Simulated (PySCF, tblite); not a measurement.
Isomers of C7H9O (doublet state). Level: GFN2-xTB in tblite, geometry and Hessian alike; calculated harmonic values, unscaled, isolated species. The method is semi-empirical: single wavenumbers can be off by several per cent or more. One conformer each. Open shells enter through the occupations alone, without spin polarisation, and single modes of such species can be off by tens of per cent.

Electronic energies: B3LYP/pcH-1 single points on the GFN2-xTB geometries (PySCF, gas phase).

| SMILES | electronic energy, lowest = 0 (kJ/mol) |
| --- | --- |
| C=C1C[C@H]([CH]O)C1=C | 82.0 |
| C[C@@H]1[CH][C@@H]2C=C[C@H]1O2 | 56.9 |
| C=C=CC(=O)[CH]CC | 0.0 |
| O[C@@H]1[C@@H]2C=[C][C@H]1CC2 | 84.2 |
| [CH2][C@@]1(C=C)C[C@H]1C=O | 60.5 |

Q: How do GFN2-xTB zero-point energies change the relative energies?

A: 
| SMILES | ZPE (kJ/mol) | of it from modes above 1550 cm⁻¹ | electronic (kJ/mol) | with ZPE, lowest = 0 (kJ/mol) | lowest mode (cm⁻¹) | rings |
| --- | --- | --- | --- | --- | --- | --- |
| C=C=CC(=O)[CH]CC | 350.4 | 184.5 | 0.0 | 0.0 | 35 | 0 |
| C[C@@H]1[CH][C@@H]2C=C[C@H]1O2 | 364.6 | 174.3 | 56.9 | 71.1 | 160 | 2 |
| [CH2][C@@]1(C=C)C[C@H]1C=O | 351.1 | 185.4 | 60.5 | 61.2 | 98 | 1 |
| C=C1C[C@H]([CH]O)C1=C | 353.6 | 188.4 | 82.0 | 85.2 | 47 | 1 |
| O[C@@H]1[C@@H]2C=[C][C@H]1CC2 | 371.6 | 175.1 | 84.2 | 105.3 | 232 | 2 |

The zero-point energies span 21.2 kJ/mol, from `C=C=CC(=O)[CH]CC` to `O[C@@H]1[C@@H]2C=[C][C@H]1CC2`. The lowest isomer stays, but the order above it changes.

Q: And how do the electronic energies of GFN2-xTB itself compare?

A: `C=C=CC(=O)[CH]CC` 83.7; `C[C@@H]1[CH][C@@H]2C=C[C@H]1O2` 0.0; `[CH2][C@@]1(C=C)C[C@H]1C=O` 104.8; `C=C1C[C@H]([CH]O)C1=C` 94.6; `O[C@@H]1[C@@H]2C=[C][C@H]1CC2` 34.2 kJ/mol, lowest = 0. Against the energies above, taken from the same isomer `C=C=CC(=O)[CH]CC`, the largest difference is 140.6 kJ/mol.

Q: What do entropy and thermal enthalpy add at 298.15 K and 1 bar (rigid rotor, harmonic oscillator, one conformer each)?

A: 
```tsv
SMILES	point group	symmetry number	S (J/(mol K))	H − H(0) (kJ/mol)	ZPE + H − H(0) − TS (kJ/mol)
C=C=CC(=O)[CH]CC	C1	1	415.2	28.05	254.7
C[C@@H]1[CH][C@@H]2C=C[C@H]1O2	C1	1	342.9	20.54	282.9
[CH2][C@@]1(C=C)C[C@H]1C=O	C1	1	382.7	25.79	262.8
C=C1C[C@H]([CH]O)C1=C	C1	1	390.2	25.87	263.1
O[C@@H]1[C@@H]2C=[C][C@H]1CC2	C1	1	333.2	19.12	291.3
```

S holds R ln(2S + 1) for the spin.

Wall time of the runs with 17 atoms in the input: PySCF (5 runs), 75 to 91 s each. They ran on one thread of Arm Neoverse V1 or Arm Neoverse V2. Each time covers all that its run computed. The hosts were shared with other jobs, which can slow a run.
